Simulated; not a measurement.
Calculated with an electronic-structure code (gas phase, PBE0-D4/def2-TZVP geometries, no zero-point term in ΔE). CBS: MP2 limit from def2 TZ/QZ plus the TZ coupled-cluster correction, frozen cores. This one scheme is used for every species. DFT in def2-TZVPP. For Ga outer-core shells are correlated without core-valence functions, which leaves a few kJ/mol of doubt a bond. Scalar relativity is left out up to krypton. One conformer a species, not always the lowest. Close contacts that the SMILES don't draw, and that count in the energies: Ga···S 2.53 Å in `S[PH][GaH2]`.

`B[O][GaH2]` + `PS` → `S[PH][GaH2]` + `BO`  (ligand exchange at a Ga–O bond)

```tsv
level	ΔE (kJ/mol)
r2SCAN-D4	-5.7
B2PLYP	10.0
PBE	-11.6
PBE0	-8.1
RPA@PBE/def2-TZVPP	2.7
MP2/def2-TZVPP	-0.9
MP2/def2-QZVPP	-3.5
HF/CBS(def2)	45.8
```

What does CCSD(T)/CBS give? (Estimate.)

The calculation gave: -5.5 kJ/mol. The listed levels differ from it by -0.2, 15.5, -6.1, -2.6, 8.2, 4.6, 2.0, 51.3 kJ/mol.

Largest T1 diagnostic among the species: 0.016.

From BLYP to BHLYP (50 % exact exchange), in def2-TZVPP and without D4, ΔE moves by +6.9 kJ/mol. At CCSD(T), def2-SVP lies +10.7 kJ/mol from the extrapolated value and def2-TZVPP +6.4 kJ/mol. In def2-TZVPP, CCSD(T) changes the Hartree–Fock value by −41.3 kJ/mol (the triples alone add −7.3 kJ/mol) and MP2 changes it by −43.1 kJ/mol.

CCSD(T)/CBS has its own doubt, a few kJ/mol and more with outer-core shells, so smaller differences from it don't rank the levels.

Wall times of runs on species here (5 to 7 atoms): CCSD(T)/def2-SVP single point (4 runs), 0.3 to 4.5 s each; r2SCAN-D4/def2-TZVPP single point (4 runs), 1.5 to 7 s each; MP2/def2-QZVPP single point (2 runs), 7.5 to 24 s each; CCSD(T)/def2-QZVPP single point (2 runs), 37 to 47 s each. They ran on 2 threads of various AMD EPYC and Arm Neoverse processors (where recorded). Some hosts were shared, so the times are rough. The program was a development build.
